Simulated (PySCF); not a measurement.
Spectrum to structure. The calculation used PySCF 2.14.0, density-fitted response routines, TDDFT CAM-B3LYP/def2-SVPD, vertical, gas phase, core orbitals frozen in the response. Geometries: PBE0-D3(BJ)/def2-SVP, one conformer each. Atoms past krypton carry core potentials; spin–orbit coupling is left out.

| state | ν̃ (cm⁻¹) | f | main configurations (H = HOMO, L = LUMO) |
| --- | --- | --- | --- |
| S1 | 70430 | 0.013 | H→L (93%) |
| S2 | 74500 | 0.017 | H-1→L (89%) |
| S3 | 75250 | 0.0021 | H-2→L (84%) |
| S4 | 78370 | 0.029 | H→L+1 (87%) |
| S5 | 80320 | 0.027 | H→L+2 (79%), H-3→L (12%) |
| S6 | 80340 | 0.017 | H→L+3 (61%), H→L+4 (28%) |
| S7 | 81780 | 0.075 | H-1→L+1 (76%) |
| S8 | 82800 | 0.019 | H-2→L+1 (55%), H-4→L (12%) |
| S9 | 83780 | 0.034 | H-3→L (50%), H→L+5 (19%), H→L+2 (9%) |
| S10 | 83840 | 0.0048 | H-1→L+3 (46%), H-1→L+4 (18%), H-4→L (12%) |

Question: Which candidate is it?
A. `C([Te]C#C)#C`
B. `CC(C)C(F)F`
C. `C[C@@H](F)[C@@H](C)F`

Answer: C. Its S1 lies at 8.73 eV; the nearest of the others has S1 at 9.01 eV. S1 is HOMO→LUMO (93%). Löwdin shares by element: HOMO carbon 39% or more, fluorine 33% (atoms not listed hold the other 28%); LUMO carbon 48% (atoms not listed hold the other 52%). At the same level the other candidates give, for their lowest levels:
- `C#C[Te]C#C`: 3.65 eV (f 0.000); 4.62 eV (f 0.000); 5.25 eV (f 0.009); 5.75 eV (f 0.027); 6.00 eV (f 0.028); T1 3.23 eV; HOMO -7.52, LUMO -0.26 eV
- `CC(C)C(F)F`: 9.01 eV (f 0.047); 9.44 eV (f 0.007); 9.60 eV (f 0.034); 9.71 eV (f 0.035); 9.94 eV (f 0.009); T1 8.72 eV; HOMO -10.77, LUMO 1.25 eV

Conformer computed: `[CH3:1][C@@H:2]([F:3])[C@@H:4]([CH3:5])[F:6]`: C1–C2–C4–C5 -169°.
Triplets come from the Tamm–Dancoff approximation.

Run times: 3 timed runs behind this (TDDFT CAM-B3LYP/def2-SVPD; inputs of 7 to 14 atoms) needed 28 s to 2.7 min of wall time each, on one thread of Arm Neoverse V1 (where recorded). Some hosts were shared with other jobs.
